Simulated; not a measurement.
Initial-state core-level shifts of the rutherfordium ion Rf3+ when its valence configuration changes from [Rn] 5f14 7s1. Method: Dirac Kohn-Sham, PBE, spin-unpolarised, spherical densities, point nucleus; open shells fill j = l - 1/2 first; computed with a radial shooting solver on a logarithmic mesh with Libxc functionals. Shifts are changes of the shell-averaged eigenvalues in eV (positive: less bound).

| valence | 4s | 4f | 5d | 6s |
|---|---|---|---|---|
| 5f12 6d2 7s1 | -14.449 | -14.507 | -12.899 | -8.513 |
| 5f14 7s0.5 7p0.5 | -0.534 | -0.534 | -0.533 | -0.531 |
| 5f13 6d1 7s1 | -7.102 | -7.131 | -6.400 | -4.294 |
| 5f13 6d2 | -4.795 | -4.826 | -4.075 | -1.992 |
| 5f13.5 7s1 7p0.5 | -5.210 | -5.223 | -4.887 | -3.841 |
| 5f14 7p1 | -1.065 | -1.064 | -1.063 | -1.059 |
| 5f13 7s2 | -9.500 | -9.526 | -8.811 | -6.662 |
| 5f12.5 6d2 7s0.5 | -9.554 | -9.599 | -8.442 | -5.237 |
| 5f13 7s1 7p1 | -10.539 | -10.564 | -9.844 | -7.683 |

Cost: 10 timed runs behind this needed 0.21 to 0.24 s of wall time each (median 0.22 s), on one thread of Arm Neoverse V2. The hosts were shared with other jobs.
